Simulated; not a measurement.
CH₄FInO₂, SMILES `C[O][In]([OH])[F]`, relaxed with RKS PBE0-D4/def2-TZVP in the Gaussian-basis code of the program from a GFN2-xTB geometry. The force threshold is 0.005 eV/Å; the program also tests the step.

Total charge 0; spin multiplicity 1. In: def2 effective core potential.

Start:

```xyz
9

C     0.187   -1.423    0.890
O    -0.320   -1.191   -0.397
In   -0.340    0.705   -1.057
O     0.289    2.157    0.080
F    -0.971    1.318   -2.823
H     1.251   -1.177    0.972
H    -0.368   -0.885    1.666
H     0.061   -2.498    1.051
H     0.210    2.993   -0.382
```

| step | energy (eV) | largest force (eV/Å) | largest move (Å) |
| --- | --- | --- | --- |
| 1 | -13083.2956 | 1.218 | 0.000 |
| 2 | -13083.3543 | 0.248 | 0.078 |
| 3 | -13083.3615 | 0.077 | 0.045 |
| 4 | -13083.3651 | 0.082 | 0.058 |
| 5 | -13083.3660 | 0.054 | 0.042 |
| 6 (rejected) | -13083.3656 | 0.048 | 0.027 |
| 7 | -13083.3662 | 0.006 | 0.011 |
| 8 | -13083.3662 | 0.001 | 0.005 |
| 9 | -13083.3663 | 0.003 | 0.006 |

End:

```xyz
9

C     0.173   -1.479    0.878
O    -0.305   -1.096   -0.394
In   -0.303    0.770   -0.980
O     0.309    2.335    0.043
F    -0.979    1.149   -2.761
H     1.238   -1.259    1.013
H    -0.379   -1.005    1.699
H     0.040   -2.561    0.967
H     0.205    3.145   -0.465
```

Run time 34 s (4 threads of an Arm Neoverse V1 on a shared host); peak host memory 0.49 GiB.
